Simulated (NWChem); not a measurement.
```csv
,SMILES,formula,geometry optimised at
A,[Cl][SnH]([Cl])[Cl],SnHCl3,PBE0/def2-SVP
B,[In]([F])([F])[F],InF3,PBE0/def2-SVP
C,Cl[Te][GeH3],GeH3TeCl,PBE0/def2-SVP
D,[Se]([SeH])O,H2Se2O,PBE0/def2-SVP
```

### Question
Rank by vertical ionisation energy (ΔSCF), lowest first, as NWChem gives it at PBE/def2-SVP; def2 core potentials past Kr. Flexible species stand in one conformer each, which need not be the lowest.

### Answer
C (8.26 eV), D (8.90 eV), A (10.62 eV), B (12.52 eV)
